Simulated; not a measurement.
Harmonic frequencies (cm⁻¹) at PBE0-D4/def2-TZVP from the program: 448, 509, 584, 597, 680, 717, 858, 889, 961, 2239, 2254, 2728.

Q: Which molecule is it?
A. `SB1N=CO1`
B. `CC=C=N`
C. `B1[SiH2]S1`
D. `B[Si](O)(O)F`

A: C.

Wall times of runs on species here: PBE0-D4/def2-TZVP vibrational analysis (4 runs), 49 s to 2.1 min each. They ran on 2 threads of Arm Neoverse V1 or Arm Neoverse V2. Shared hosts; development build.
